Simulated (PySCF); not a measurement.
A PySCF script (with the pyscf-properties extension) for the NMR shieldings of `O=COC(=O)[Si@@H]1CCC[AsH]1`, C₅H₉AsO₃Si, on a GFN2-xTB geometry:

```python
import basis_set_exchange as bse
import numpy as np
from pyscf import gto, dft
from pyscf.prop import nmr

atoms = """
O     4.229755    0.180175    0.325890
C     3.176299    0.720243    0.347969
O     1.949465    0.164587    0.294957
C     1.712766   -1.214048    0.248772
O     2.568407   -2.035018    0.336616
Si   -0.178599   -1.474163    0.118421
C    -0.857394   -0.377888   -1.299825
C    -1.377221    0.915379   -0.678726
C    -2.272798    0.610785    0.516552
As   -1.319556   -0.471617    1.898285
H     3.029750    1.816092    0.405695
H    -0.380255   -2.905838   -0.144352
H    -1.684013   -0.900965   -1.784177
H    -0.119724   -0.156448   -2.070065
H    -0.529545    1.524422   -0.349512
H    -1.930627    1.496795   -1.422220
H    -2.653488    1.535004    0.961085
H    -3.144210    0.031419    0.191390
H    -0.228815    0.550333    2.095783
"""
names = dict.fromkeys(["O", "C", "Si", "As", "H"], "pcSseg-1")
basis = {el: gto.basis.parse(bse.get_basis(n, elements=[el], fmt="nwchem")) for el, n in names.items()}
mol = gto.M(atom=atoms, basis=basis, charge=0, verbose=0)
mf = dft.RKS(mol, xc="PBE0")
mf.grids.level = 2
mf.grids.alignment = dft.numint.BLKSIZE   # the property module wants whole blocks of grid points
mf.conv_tol = 1e-9
mf.kernel()

calc = nmr.RKS(mf)   # GIAO
C = mf.mo_coeff
Co = C[:, mf.mo_occ > 0]
resp = mf.gen_response(singlet=True, hermi=2)
def vind(x):   # induced exchange potential for any number of trial vectors
    d = np.einsum("pi,xij,qj->xpq", C, 2 * x.reshape(-1, C.shape[1], Co.shape[1]), Co, optimize=True)
    return np.einsum("xpq,pi,qj->xij", resp(d - d.transpose(0, 2, 1)), C, Co, optimize=True).ravel()
mo1, _ = nmr.rhf.solve_mo1(calc, with_cphf=vind)
sigma = calc.kernel(mo1)
for i, s in enumerate(sigma):   # ppm
    print("%2d %-2s %9.2f" % (i, mol.atom_pure_symbol(i), np.trace(s) / 3))
```

**Question.** What are the results?

**Answer.** 
```
 0 O    -157.43
 1 C      28.66
 2 O      -0.78
 3 C       1.83
 4 O    -252.43
 5 Si    362.74
 6 C     166.94
 7 C     150.26
 8 C     154.59
 9 As   1707.85
10 H      23.65
11 H      27.04
12 H      30.91
13 H      29.99
14 H      30.10
15 H      29.04
16 H      29.21
17 H      30.51
18 H      29.14
```

These numbers come from an equivalent density-fitted implementation of the same equations, which agrees with the script to about 0.01 ppm for H and up to a few tenths of a ppm for heavy atoms, so last digits may differ.

Relativistic effects, spin–orbit coupling among them, are left out; they matter for As and for the light atoms bonded to it.

Size and cost of the density-fitted run: 246 basis functions, 51 s wall time on 1 thread of an Arm Neoverse V2, shared host; peak memory 1.2 GiB.
